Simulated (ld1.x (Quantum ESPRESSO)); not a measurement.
**Pseudopotential generation for titanium (Ti): RRKJ, PBE, scalar-relativistic.**

ld1.x (Quantum ESPRESSO) 7.5 was run on this input:

```
&input
   title='Ti', zed=22., rel=1, dft='PBE', iswitch=3,
   config='[Ar] 3d1 4s0 4p0 4f-2',
   nld=4, rlderiv=2.60, eminld=-9.0, emaxld=5.0, deld=0.04
 /
 &inputp
   pseudotype=2, tm=.false., rho0=0.001, lloc=0,
   nlcc=.false.,
   file_pseudopw='Ti.UPF', file_wfcaegen='ae.wfc', file_wfcncgen='nc.wfc', file_beta='beta', file_chi='chi'
 /
4
3P  2  1   6.00   0.00  0.90  0.90  0.0
3D  3  2   1.00   0.00  2.40  2.40  0.0
4F  4  3  -2.00   0.20  2.40  2.40  0.0
3S  1  0   2.00   0.00  1.25  1.25  0.0
 &test
   configts(1)='3s2 3p6 3d1 4s0 4p0'
 /
```

Command:

```bash
ld1.x < Ti.in > Ti.out
```

Resulting log (shortened: banner, matrices, multipoles, cross overlaps and the repeated all-electron block are left out):

```
Program LD1 v.7.5
     --------------------------- All-electron run ----------------------------

     Ti
     scalar relativistic calculation

     atomic number is 22.00
     dft =PBE   lsd =0 sic =0 latt =0  beta=0.20 tr2=1.0E-14
     Exchange-correlation= PBE
                           (   1   4   3   4   0   0   0)
     mesh =1177 r(mesh) = 100.37945 a.u. xmin = -7.00 dx = 0.01250
     1 Ry =  13.60569312 eV, c = 137.03599908

     n l     nl                  e(Ry)          e(Ha)          e(eV)
     1 0     1S 1( 2.00)      -360.3198      -180.1599     -4902.4011
     2 0     2S 1( 2.00)       -41.9629       -20.9814      -570.9343
     2 1     2P 1( 6.00)       -35.1482       -17.5741      -478.2162
     3 0     3S 1( 2.00)        -6.9856        -3.4928       -95.0436
     3 1     3P 1( 6.00)        -5.2127        -2.6063       -70.9218
     3 2     3D 1( 1.00)        -2.5498        -1.2749       -34.6913
     4 0     4S 1( 0.00)        -1.9436        -0.9718       -26.4442
     4 1     4P 1( 0.00)        -1.5358        -0.7679       -20.8961

     final scf error:  4.5E-15 reached in  22 iterations

     Etot =   -1703.612957 Ry,    -851.806478 Ha,  -23178.835093 eV

     Ekin =    1718.099961 Ry,     859.049980 Ha,   23375.940822 eV
     Encl =   -4004.138672 Ry,   -2002.069336 Ha,  -54479.081996 eV
     Eh   =     664.603079 Ry,     332.301539 Ha,    9042.385538 eV
     Exc  =     -82.177324 Ry,     -41.088662 Ha,   -1118.079457 eV

     normalization and overlap integrals

     s(1S/1S) =  1.000000  <r> =   0.0696  <r2> =    0.0065  r(max) =   0.0455
     s(2S/2S) =  1.000000  <r> =   0.3249  <r2> =    0.1248  r(max) =   0.2682
     s(2P/2P) =  1.000000  <r> =   0.2899  <r2> =    0.1037  r(max) =   0.2196
     s(3S/3S) =  1.000000  <r> =   0.9925  <r2> =    1.1325  r(max) =   0.8685
     s(3P/3P) =  1.000000  <r> =   1.0567  <r2> =    1.3065  r(max) =   0.8904
     s(3D/3D) =  1.000000  <r> =   1.2633  <r2> =    1.9742  r(max) =   0.9245
     s(4S/4S) =  1.000000  <r> =   2.6151  <r2> =    7.6860  r(max) =   2.3904
     s(4P/4P) =  1.000000  <r> =   2.9555  <r2> =    9.8594  r(max) =   2.6750

     ------------------------ End of All-electron run ------------------------

     --------------------- Generating NC pseudopotential ---------------------

      Generating local pot.: lloc=0, matching radius rcloc =   1.2500

      Wfc   3P  rcut= 0.890  Estimated cut-off energy=      218.88 Ry
      This function has    0 nodes for 0 < r <    0.890

      Wfc   3D  rcut= 2.420  Estimated cut-off energy=       40.80 Ry
      This function has    0 nodes for 0 < r <    2.420

      Wfc   4F  rcut= 2.420  Estimated cut-off energy=       49.57 Ry
      This function has    0 nodes for 0 < r <    2.420

     ------------------- End of pseudopotential generation -------------------

     Computing logarithmic derivative in   2.59277
     Computing logarithmic derivative in   2.59277
     Computing the partial wave expansion
       no projector for channel:   0
     R is outside the sphere for l=    1 j= 0.00
     R is outside the sphere for l=    2 j= 0.00
     R is outside the sphere for l=    3 j= 0.00

     ---------------------- Testing the pseudopotential ----------------------

     Ti
     scalar relativistic calculation

     atomic number is 22.00   valence charge is 12.00
     dft =PBE   lsd =0 sic =0 latt =0  beta=0.20 tr2=1.0E-14
     mesh =1177 r(mesh) = 100.37945 xmin = -7.00 dx = 0.01250

     n l     nl             e AE (Ry)        e PS (Ry)    De AE-PS (Ry)
     1 0     3S   1( 2.00)       -6.98557       -6.98560        0.00002
     2 1     3P   1( 6.00)       -5.21266       -5.21268        0.00002
     3 2     3D   1( 1.00)       -2.54976       -2.54976        0.00000
     2 0     4S   1( 0.00)       -1.94362       -1.97710        0.03348  !
     3 1     4P   1( 0.00)       -1.53584       -1.54450        0.00866  !

     eps = 6.5E-15  iter = 15

     Etot =   -1703.612957 Ry,    -851.806478 Ha,  -23178.835093 eV
     Etotps =  -111.321015 Ry,     -55.660508 Ha,   -1514.599572 eV

     Ekin =      40.659538 Ry,      20.329769 Ha,     553.201192 eV
     Encl =    -197.927999 Ry,     -98.964000 Ha,   -2692.947618 eV
     Ehrt =      67.160497 Ry,      33.580248 Ha,     913.765107 eV
     Ecxc =     -12.208267 Ry,      -6.104133 Ha,    -166.101930 eV
     Epseu=      -9.004784 Ry,      -4.502392 Ha,    -122.516323 eV

     ---------------------- End of pseudopotential test ----------------------
```

Generation and configuration tests took about 2.4 s on one core of a shared server CPU.

Transferability test of the new file with ld1.x, input:

```
&input
   title='Ti', zed=22., rel=1, dft='PBE', iswitch=2,
   config='[Ar] 3d1 4s0 4p0 4f-2'
 /
 &test
   file_pseudo='Ti.UPF', nconf=8,
   configts(1)='3s2 3p6 3d1 4s0 4p0',
   configts(2)='3s2 3p6 3d2 4s2 4p0',
   configts(3)='3s2 3p6 3d2 4s1 4p0',
   configts(4)='3s2 3p6 3d2 4s0 4p0',
   configts(5)='3s2 3p6 3d0 4s0 4p0',
   configts(6)='3s1 3p6 3d2 4s2 4p0',
   configts(7)='3s2 3p6 3d1 4s2 4p1',
   configts(8)='3s2 3p6 3d3 4s0 4p0'
 /
```

```bash
ld1.x < Ti.test.in > Ti.test.out
```

Pseudopotential blocks of its output, shortened (energy terms left out; the distinct warnings before each block abridged to one line each):

```
     ---------------------- Testing the pseudopotential ----------------------

     n l     nl             e AE (Ry)        e PS (Ry)    De AE-PS (Ry)
     1 0     3S   1( 2.00)       -6.98557       -6.98560        0.00002
     2 1     3P   1( 6.00)       -5.21266       -5.21268        0.00002
     3 2     3D   1( 1.00)       -2.54976       -2.54976        0.00000
     2 0     4S   1( 0.00)       -1.94362       -1.97710        0.03348  !
     3 1     4P   1( 0.00)       -1.53584       -1.54450        0.00866  !

     eps = 4.5E-15  iter = 27

     Etot =   -1703.612957 Ry,    -851.806478 Ha,  -23178.835093 eV
     Etotps =  -111.321016 Ry,     -55.660508 Ha,   -1514.599580 eV

     ---------------------- End of pseudopotential test ----------------------

          ---------------------- Testing the pseudopotential ----------------------

     n l     nl             e AE (Ry)        e PS (Ry)    De AE-PS (Ry)
     1 0     3S   1( 2.00)       -4.60347       -4.59687       -0.00660  !
     2 1     3P   1( 6.00)       -2.85621       -2.84649       -0.00973  !
     3 2     3D   1( 2.00)       -0.31302       -0.32797        0.01496  !
     2 0     4S   1( 2.00)       -0.32830       -0.32754       -0.00076
     3 1     4P   1( 0.00)       -0.10777       -0.10302       -0.00475

     eps = 8.9E-15  iter = 20

     Etot =   -1707.131133 Ry,    -853.565567 Ha,  -23226.702321 eV
     Etotps =  -114.879349 Ry,     -57.439675 Ha,   -1563.013169 eV
     dEtot_ae =      -3.518176 Ry
     dEtot_ps =      -3.558333 Ry,   Delta E=       0.040157 Ry

     ---------------------- End of pseudopotential test ----------------------

          ---------------------- Testing the pseudopotential ----------------------

     n l     nl             e AE (Ry)        e PS (Ry)    De AE-PS (Ry)
     1 0     3S   1( 2.00)       -5.13888       -5.14596        0.00708  !
     2 1     3P   1( 6.00)       -3.39209       -3.39513        0.00304
     3 2     3D   1( 2.00)       -0.83550       -0.86233        0.02683  !
     2 0     4S   1( 1.00)       -0.76075       -0.76458        0.00383
     3 1     4P   1( 0.00)       -0.48549       -0.48082       -0.00467

     eps = 6.9E-15  iter = 20

     Etot =   -1706.591160 Ry,    -853.295580 Ha,  -23219.355616 eV
     Etotps =  -114.338163 Ry,     -57.169082 Ha,   -1555.649959 eV
     dEtot_ae =      -2.978204 Ry
     dEtot_ps =      -3.017147 Ry,   Delta E=       0.038944 Ry

     ---------------------- End of pseudopotential test ----------------------

          ---------------------- Testing the pseudopotential ----------------------

     n l     nl             e AE (Ry)        e PS (Ry)    De AE-PS (Ry)
     1 0     3S   1( 2.00)       -5.77330       -5.80337        0.03007  !
     2 1     3P   1( 6.00)       -4.02515       -4.05001        0.02486  !
     3 2     3D   1( 2.00)       -1.44648       -1.49228        0.04580  !
     2 0     4S   1( 0.00)       -1.24186       -1.25607        0.01420  !
     3 1     4P   1( 0.00)       -0.91224       -0.91143       -0.00081

     eps = 3.4E-15  iter = 27

     Etot =   -1705.593615 Ry,    -852.796807 Ha,  -23205.783315 eV
     Etotps =  -113.331929 Ry,     -56.665965 Ha,   -1541.959448 eV
     dEtot_ae =      -1.980658 Ry
     dEtot_ps =      -2.010913 Ry,   Delta E=       0.030255 Ry

     ---------------------- End of pseudopotential test ----------------------

          Warning: n=3, l=2 expected 0 nodes, found 1
     ---------------------- Testing the pseudopotential ----------------------

     n l     nl             e AE (Ry)        e PS (Ry)    De AE-PS (Ry)
     1 0     3S   1( 2.00)       -8.37382       -8.27010       -0.10373  !
     2 1     3P   1( 6.00)       -6.57173       -6.47574       -0.09599  !
     3 2     3D   1( 0.00)       -3.84145       -3.70047       -0.14098  !
     2 0     4S   1( 0.00)       -2.73793       -2.77753        0.03960  !
     3 1     4P   1( 0.00)       -2.25938       -2.26408        0.00470

     eps = 9.9E-15  iter = 16

     Etot =   -1700.431524 Ry,    -850.215762 Ha,  -23135.549495 eV
     Etotps =  -108.201766 Ry,     -54.100883 Ha,   -1472.160017 eV
     dEtot_ae =       3.181433 Ry
     dEtot_ps =       3.119250 Ry,   Delta E=       0.062182 Ry

     ---------------------- End of pseudopotential test ----------------------

          ---------------------- Testing the pseudopotential ----------------------

     n l     nl             e AE (Ry)        e PS (Ry)    De AE-PS (Ry)
     1 0     3S   1( 1.00)       -5.67846       -5.72586        0.04741  !
     2 1     3P   1( 6.00)       -3.90641       -3.94544        0.03903  !
     3 2     3D   1( 2.00)       -1.26067       -1.25455       -0.00612  !
     2 0     4S   1( 2.00)       -0.89174       -0.90383        0.01209  !
     3 1     4P   1( 0.00)       -0.57537       -0.57141       -0.00396

     eps = 7.3E-15  iter = 19

     Etot =   -1702.011602 Ry,    -851.005801 Ha,  -23157.047552 eV
     Etotps =  -109.737106 Ry,     -54.868553 Ha,   -1493.049387 eV
     dEtot_ae =       1.601355 Ry
     dEtot_ps =       1.583910 Ry,   Delta E=       0.017445 Ry

     ---------------------- End of pseudopotential test ----------------------

          ---------------------- Testing the pseudopotential ----------------------

     n l     nl             e AE (Ry)        e PS (Ry)    De AE-PS (Ry)
     1 0     3S   1( 2.00)       -5.06938       -5.03477       -0.03461  !
     2 1     3P   1( 6.00)       -3.30341       -3.27063       -0.03277  !
     3 2     3D   1( 1.00)       -0.68514       -0.66896       -0.01618  !
     2 0     4S   1( 2.00)       -0.45729       -0.46368        0.00639  !
     3 1     4P   1( 1.00)       -0.18855       -0.18498       -0.00357

     eps = 6.7E-15  iter = 25

     Etot =   -1706.787734 Ry,    -853.393867 Ha,  -23222.030139 eV
     Etotps =  -114.527085 Ry,     -57.263542 Ha,   -1558.220369 eV
     dEtot_ae =      -3.174777 Ry
     dEtot_ps =      -3.206069 Ry,   Delta E=       0.031292 Ry

     ---------------------- End of pseudopotential test ----------------------

          ---------------------- Testing the pseudopotential ----------------------

     n l     nl             e AE (Ry)        e PS (Ry)    De AE-PS (Ry)
     1 0     3S   1( 2.00)       -4.81513       -4.81330       -0.00183
     2 1     3P   1( 6.00)       -3.08246       -3.07400       -0.00847  !
     3 2     3D   1( 3.00)       -0.58982       -0.60945        0.01963  !
     2 0     4S   1( 0.00)       -0.66089       -0.65241       -0.00848  !
     3 1     4P   1( 0.00)       -0.41316       -0.40160       -0.01156  !

     eps = 6.6E-15  iter = 23

     Etot =   -1706.587642 Ry,    -853.293821 Ha,  -23219.307744 eV
     Etotps =  -114.362625 Ry,     -57.181313 Ha,   -1555.982784 eV
     dEtot_ae =      -2.974685 Ry
     dEtot_ps =      -3.041609 Ry,   Delta E=       0.066924 Ry

     ---------------------- End of pseudopotential test ----------------------
```
